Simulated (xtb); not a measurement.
C₄H₂ClF, SMILES C(/C=C(/Cl)F)#C. All values are semi-empirical tight-binding results from xtb (GFN2-xTB unless named), good for trends rather than for accurate numbers. Geometry optimised at GFN2-xTB. The structure was generated by enumeration; whether it is a known compound was not checked.

The point group as xtb finds it is Cs and the orbital gap is 3.78 eV. The dipole moment comes out as 1.77 D. The zero-point energy comes out as 26.8 kcal/mol. The G − E(el) at 298.15 K (modified RRHO) is 7.6 kcal/mol. The static polarisability (D4 model) is 58.7 bohr³. The solvation energy, GFN2-xTB/ALPB(water) comes out as -2.1 kcal/mol and the solvation energy, GFN2-xTB/ALPB(chcl3) comes out as -5.1 kcal/mol.
